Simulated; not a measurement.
Input (RPA@PBE/cc-pVTZ):

Input:
```yaml
crystal:
  periodic: [false, false, false]
  atoms:
    - {symbol: C, position_ang: [1.33458049, 0.02352203, -0.00499366]}
    - {symbol: N, position_ang: [0.74068822, -1.17531100, -0.03420576]}
    - {symbol: C, position_ang: [-0.56596082, -1.17761905, -0.02876849]}
    - {symbol: N, position_ang: [-1.26636945, -0.02231981, 0.00473843]}
    - {symbol: C, position_ang: [-0.60687594, 1.15694776, 0.03315694]}
    - {symbol: N, position_ang: [0.69904700, 1.20068638, 0.02881864]}
    - {symbol: H, position_ang: [2.41830064, 0.04262264, -0.00904866]}
    - {symbol: H, position_ang: [-1.12289691, -2.10751911, -0.05102236]}
    - {symbol: H, position_ang: [-2.28337398, -0.04024455, 0.00854380]}
    - {symbol: H, position_ang: [-1.19605246, 2.06664754, 0.05969928]}
basis:
  gaussian:
    orbitals: cc-pVTZ
hamiltonian:
  xc: pbe
total_charge: 1
magnetization: {spin_polarized: false}
correlation: {method: rpa, electrons: outside_noble_gas}
```

Output:

```
Functional definition: PBE
integrals: 0.47 GiB planned
1391 factors; integrals over basis functions are off by at most 1.3e-3 eV
0.39 GiB of the device are held for the grids
1.08 GiB of device memory are held for the factors and their scratch space
mean field: 1.58 GiB planned
mean field evaluation 1: about -7616.9728 eV, gradient 8.6e1 eV
mean field evaluation 2: about -7616.9602 eV, gradient 8.6e1 eV
mean field evaluation 4: about -7630.3287 eV, gradient 2.6e1 eV
mean field evaluation 8: about -7631.8507 eV, gradient 2.1e-1 eV
mean field evaluation 16: about -7631.8481 eV, gradient 7.3e-5 eV
mean field -7631.84811410 eV, -280.4652451408 hartree, gradient 1.1e-6 eV, S^2 0.000000; 0 other end points of the search recorded, 0 dependent functions left out
6 core orbitals not correlated
reference -7593.86634519 eV, -279.0694408781 hartree; 15, 15 occupied and 215, 215 virtual orbitals, 1391 factors
Total energy: -7637.62333231 eV, -280.6774804955 hartree
```
